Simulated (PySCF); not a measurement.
Computed magnetic data of one metal complex (SC-NEVPT2 in the d shell, PySCF, with spin-orbit coupling):

| T / K | χT / cm³ K mol⁻¹ | μeff / μB |
| --- | --- | --- |
| 2 | 0.093 | 0.86 |
| 5 | 0.121 | 0.98 |
| 10 | 0.154 | 1.11 |
| 20 | 0.216 | 1.31 |
| 30 | 0.277 | 1.49 |
| 50 | 0.399 | 1.79 |
| 75 | 0.542 | 2.08 |
| 100 | 0.665 | 2.31 |
| 150 | 0.848 | 2.60 |
| 200 | 0.969 | 2.78 |
| 250 | 1.051 | 2.90 |
| 300 | 1.111 | 2.98 |

Powder magnetisation at 2 K: 0.04 μB at 0.5 T, 0.08 μB at 1 T, 0.16 μB at 2 T, 0.24 μB at 3 T, 0.36 μB at 5 T, 0.46 μB at 7 T.

**Question.** Which of these complexes, all computed at model or optimised geometries, gave the data?
A. [Ti(H2O)4]2+ (d2, tetrahedral)
B. V(CN)3 (d2, trigonal planar)
C. [Ti(NCH)6]2+ (d2, octahedral)
D. TiCl2 (d2, linear)

**Answer.** C. [Ti(NCH)6]2+ (d2, octahedral) has NEVPT2: 2S+1 = 3, 2.98 μB at 300 K, 1.11 μB at 10 K, 0.46 μB at 7 T. The others: [Ti(H2O)4]2+ (d2, tetrahedral) has NEVPT2: 2S+1 = 3, 2.87 μB at 300 K, 2.70 μB at 10 K, 1.86 μB at 7 T; V(CN)3 (d2, trigonal planar) has NEVPT2: 2S+1 = 3, 2.80 μB at 300 K, 2.39 μB at 10 K, 1.04 μB at 7 T; TiCl2 (d2, linear) has NEVPT2: 2S+1 = 3, 3.05 μB at 300 K, 0.70 μB at 10 K, 0.08 μB at 7 T.

The d shell alone is too small an active space for TiCl2 (an active orbital has only 0.69 squared overlap with the free ion's shell): its levels, fitted parameters, g values and moments show what this model gives and aren't sound predictions.

On [Ti(NCH)6]2+: The geometry is a model, and the complex may not exist in this form. The ground state is orbitally degenerate in this regular structure, which would distort (Jahn–Teller), so its moment is that of the undistorted model.

Time and hardware: 4 timed runs behind this (inputs of 3 to 19 atoms) took 5.8 to 35 s of wall time each, on one thread of various Arm Neoverse and Intel Xeon processors. The hosts were shared, so the times are rough.
